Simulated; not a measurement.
Reactions of CH3F3SSi, SMILES `FC(F)(F)S[SiH3]`.

Calculated with an electronic-structure code (gas phase, PBE0-D4/def2-TZVP geometries, no zero-point term in ΔE). CBS: MP2 limit from def2 TZ/QZ plus the TZ coupled-cluster correction, frozen cores. This one scheme is used for every species. Functionals use def2-TZVPP. No spin–orbit coupling; open shells (•) take unrestricted orbitals. For As, Ge, Se outer-core shells are correlated without core-valence functions, which leaves a few kJ/mol of doubt a bond. Scalar relativity is left out up to krypton. Each species was taken in one conformer, which may not be the lowest.

```json
{"reaction": "`FC(F)(F)S[SiH3]` + `OBF` → `FBOC(F)(F)F` + `[SiH3]S`", "CCSD(T)/CBS(def2) (kJ/mol)": "?"}
{"reaction": "`FC(F)(F)S[SiH3]` + `OBN[SiH3]` → `OBN([SiH3])[SiH3]` + `FC(F)(F)S`", "CCSD(T)/CBS(def2) (kJ/mol)": "?"}
{"reaction": "`FC(F)(F)S[SiH3]` → `FC(F)(F)[S]`• + `[SiH3]`•", "CCSD(T)/CBS(def2) (kJ/mol)": "385"}
{"reaction": "`FC(F)(F)S[SiH3]` + `[OH][GeH2][OH]` → `[OH][GeH2][O][SiH3]` + `FC(F)(F)S`", "CCSD(T)/CBS(def2) (kJ/mol)": "-50"}
{"reaction": "`FC(F)(F)S[SiH3]` + H₂Se → `FC(F)(F)[SeH]` + `[SiH3]S`", "CCSD(T)/CBS(def2) (kJ/mol)": "2"}
{"reaction": "`FC(F)(F)S[SiH3]` + `BNCC` → `BN([SiH3])CC` + `FC(F)(F)S`", "CCSD(T)/CBS(def2) (kJ/mol)": "20"}
{"reaction": "`FC(F)(F)S[SiH3]` → `CS[Si](F)(F)F`", "CCSD(T)/CBS(def2) (kJ/mol)": "-628"}
{"reaction": "`FC(F)(F)S[SiH3]` → `FC(F)(F)S` + `[SiH2]`", "CCSD(T)/CBS(def2) (kJ/mol)": "?"}
{"reaction": "`FC(F)(F)S[SiH3]` + `CO[AsH2]` → `CO[AsH][SiH3]` + `FC(F)(F)S`", "CCSD(T)/CBS(def2) (kJ/mol)": "38"}
{"reaction": "`FC(F)(F)S[SiH3]` → `F[C](F)F`• + `[SiH3][S]`•", "CCSD(T)/CBS(def2) (kJ/mol)": "332"}
```

Question: Fill in the missing values. (An estimate is asked.)

Answer: the program gave: `FC(F)(F)S[SiH3]` + `OBF` → `FBOC(F)(F)F` + `[SiH3]S`: -15.1 kJ/mol; `FC(F)(F)S[SiH3]` + `OBN[SiH3]` → `OBN([SiH3])[SiH3]` + `FC(F)(F)S`: +5.6 kJ/mol; `FC(F)(F)S[SiH3]` → `FC(F)(F)S` + `[SiH2]`: +290.3 kJ/mol.

Largest T1 diagnostic: 0.015, for `[SiH3]`•.

Wall times of runs on species here (3 to 15 atoms): PBE0-D4/def2-TZVPP single point (21 runs), 0.25 to 11 s each on 2 to 4 threads; PBE0-D4/def2-TZVP relaxation (21 runs), 1.3 s to 2.6 min each on 2 to 4 threads; CCSD(T)/def2-TZVPP single point (21 runs), 0.35 s to 24 min each on 2 to 4 threads, plus one NVIDIA H100 GPU for 2 of the runs; PBE0-D4/def2-TZVP vibrational analysis (19 runs), 0.9 s to 13 min each on 2 to 4 threads. They ran on various AMD EPYC, Arm Neoverse and Intel Xeon processors (where recorded). Some hosts and some GPUs were shared with other jobs. The program was a development build.
